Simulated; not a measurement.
The bismuth ion Bi+, configuration [Hg] 6d2 (not the ground configuration). All-electron calculation, scalar-relativistic Kohn-Sham, AM05, spin-polarised, spherical densities, point nucleus; open shells are filled with parallel spins first (spin-orbit coupling, left out, can overturn this in heavy ions). Program: a radial shooting solver on a logarithmic mesh with Libxc functionals.

X-ray form factor f0, the Fourier transform of the density (f0(0) = 82):

sin(theta)/lambda (1/angstrom),f0 (electrons)
0.05,80.570
0.1,77.442
0.15,73.932
0.2,70.248
0.25,66.420
0.3,62.605
0.4,55.559
0.5,49.590
0.6,44.623
0.8,36.828
1,30.757
1.25,24.761
1.5,20.379
2,15.435

Cost: the run behind this needed 0.5 s of wall time on one thread (processor not recorded).
